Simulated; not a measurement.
Eight cases of atomisation energy with Al to Br (electronic energies, kcal/mol), geometries: B3LYP-D3(BJ)/def2-TZVP. Functionals by the program in def2-TZVPD; columns hold the difference against the high level (AFQMC by cisd_afqmc): A = CCSD(T)/CBS(cc-pV(Q+d)Z,cc-pV(5+d)Z) + [CCSDT(Q) - CCSD(T)]/cc-pV(T+d)Z + core + X2C; B = CCSD(T)/CBS(cc-pV(T+d)Z,cc-pV(Q+d)Z) + [CCSDT(Q) - CCSD(T)]/cc-pV(D+d)Z + core + X2C; C = CCSD(T)/CBS(cc-pVQZ,cc-pV5Z) + [CCSDT(Q) - CCSD(T)]/cc-pVTZ + [CCSDTQ - CCSDT(Q)]/cc-pVDZ; D = CCSD(T)/CBS(cc-pVTZ,cc-pVQZ) + [CCSDT(Q) - CCSD(T)]/cc-pVDZ. The cases were drawn at random from those of this class that have a high level and all functionals, leaving out states under which another spin lies or may lie. Left out are anions, K, Ca, elements past Kr, ionisation of Li, Na and Mg, pi-pi* triplets of linear molecules and other triplets made from a closed-shell parent. Runs that doubt their state, and full CI more than 15 mEh from coupled cluster, are set aside; a case stays where another high level and all functionals remain. AFQMC serves as high level only in triple zeta or larger, with a steady walk, a bar under 0.8 kcal/mol and agreement with other high levels or trials where they ran; where none ran, an unstable determinant or (outside 3d species) a high T1 diagnostic also bars it, so strongly correlated cases are thinned. No case was kept or dropped by the size of a functional's miss. Each difference is the functional minus the high level; affinities count positive where energy is released, gaps as the second state minus the first. Radicals and triplets start from unrestricted determinants; spin-orbit coupling is neglected. Correlated methods leave the cores frozen (noble-gas shells, and filled d and f shells in the p block). Rows without X2C or -DK are non-relativistic. CBS(X,Y): correlation extrapolated as X^-3, Hartree-Fock from the larger set (Q,5: extrapolated as (X+1)exp(-9√X)). A bracket is a step between two methods taken in the basis named. Functionals run without relativity, which enters their misses. 'core' is core correlation in cc-pwCVTZ (1s frozen past Ne), 'X2C' scalar relativity in cc-pVTZ-DK, both at CCSD(T). Where a partner has so few electrons that a lower coupled-cluster level is exact, that level stands in. Spin-orbit terms, left out, reach several kcal/mol for Br and I, and more for heavier atoms. The restricted determinant of C3H2ClN (N#C/C=C\Cl, singlet) is unstable towards broken spin symmetry in at least one set run.

| case | level | value |
|---|---|---|
| CH3BBr (SMILES C[B]Br, doublet) | D | 480.6 |
| SiNH3Cl (SMILES [SiH2]([NH])Cl, doublet) | B | 418.3 |
| CH4BS (SMILES CS[BH], doublet) | B | 560.8 |
| GeH4Se (SMILES [GeH3][SeH]) | C | 358.7 |
| AlH5S (SMILES S.[AlH3]) | A | 410.1 |
| H4SiNO (SMILES N[SiH]O, doublet) | B | 564.5 |
| H4BSiO (SMILES [BH]O[SiH3], doublet) | B | 555.8 |
| C3H2ClN ((Z)-3-chloroprop-2-enenitrile, SMILES N#C/C=C\Cl) | B | 741.6 |

Predict the difference of PBE, PBE0, CAM-B3LYP for each case and sum up.


| case | PBE | PBE0 | CAM-B3LYP |
|---|---|---|---|
| CH3BBr (SMILES C[B]Br, doublet) | 14.6 | 8.9 | 2.6 |
| SiNH3Cl (SMILES [SiH2]([NH])Cl, doublet) | 1.7 | -4.7 | -0.5 |
| CH4BS (SMILES CS[BH], doublet) | 12.1 | 4.4 | -0.6 |
| GeH4Se (SMILES [GeH3][SeH]) | -5.3 | -6.6 | -2.7 |
| AlH5S (SMILES S.[AlH3]) | -10.7 | -11.2 | -2.4 |
| H4SiNO (SMILES N[SiH]O, doublet) | 4.6 | -9.3 | 0.5 |
| H4BSiO (SMILES [BH]O[SiH3], doublet) | -1.3 | -7.3 | 3.5 |
| C3H2ClN ((Z)-3-chloroprop-2-enenitrile, SMILES N#C/C=C\Cl) | 33.6 | 6.2 | -4.3 |
PBE: mean +6.2, mean absolute 10.5, median absolute 8.0, largest +33.6; PBE0: mean -2.4, mean absolute 7.3, median absolute 6.9, largest -11.2; CAM-B3LYP: mean -0.5, mean absolute 2.1, median absolute 2.5, largest -4.3 kcal/mol. PBE lies above in 5 and below in 3 of the eight.
